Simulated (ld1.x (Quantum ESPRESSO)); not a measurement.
# Transferability test, PAW potential for Mn

* Element: Mn
* Generator: ld1.x (Quantum ESPRESSO) 7.5
* Type: PAW
* Functional: PBEsol
* Relativity: scalar-relativistic
* Frozen core: [Ne]
* Valence charge: 15
* Reference configuration: 3s2 3p6 3d5 4s0 4p0 (charge +2)
* Partial waves: 3s (bound): rcut 1.10, rcutus 1.30 bohr; 4s (bound, empty): rcut 1.10, rcutus 1.30 bohr; 3p (bound): rcut 1.20, rcutus 1.45 bohr; 4p (bound, empty): rcut 1.20, rcutus 1.45 bohr; 3d (bound): rcut 1.50, rcutus 1.80 bohr; 3d channel at 0.35 Ry: rcut 1.50, rcutus 1.80 bohr
* Local potential: all-electron potential smoothed inside 1.30 bohr (lloc = -1)
* Core correction: a·sin(br)/r model core inside 0.90 bohr
* Augmentation charge: BESSEL, radius 0.90 bohr

Energies are relative to the spin-unpolarised reference configuration 3s2 3p6 3d5 4s0 4p0; without spin polarisation the order of configurations can differ from experiment. The frozen-core shift is the all-electron ΔE with the core orbitals held at their reference shape minus the fully relaxed ΔE.

Its overlap operator is not positive definite in a basis up to 400 Ry (lowest eigenvalue s -0.02), so the file is unfit for use: the generalised eigenproblem breaks down once the basis is large enough, and its test numbers describe a broken file.

```tsv
valence configuration	charge	ΔE all-electron (eV)	error AE − PS (meV)	frozen-core shift (meV)
3s2 3p6 3d5 4s2 4p0	0	-23.944	+1.7	-1.8
3s2 3p6 3d5 4s1 4p0	+1	-15.511	+1.1	-1.2
3s2 3p6 3d4 4s0 4p0	+3	32.480	+60	-2.7
3s2 3p6 3d6 4s0 4p0	+1	-17.169	+25	+1.8
3s2 3p6 3d4 4s2 4p1	0	-16.115	+69	-4.6
3s2 3p6 3d3 4s0 4p0	+4	83.201	+350	-5.6
3s2 3p6 3d4 4s2 4p0	+1	-10.731	+49	-4.5
```

Levels in the configuration 3s2 3p6 3d5 4s2 4p0:

```
level  all-electron (eV)  pseudo (eV)
   3s            -85.644      -85.650
   3p            -54.482      -54.484
   3d             -6.794       -6.790
   4s             -5.125       -5.125
```

A variational frozen-core shift is positive and of second order in the change. This column holds negative values, so the frozen-core run of ld1.x carries numerical noise or an error of first order here, and the column gives no more than the rough size of the effect.

The ghost test of this file was not conclusive.

The run behind this took 2.9 s of wall time on one thread (processor not recorded).
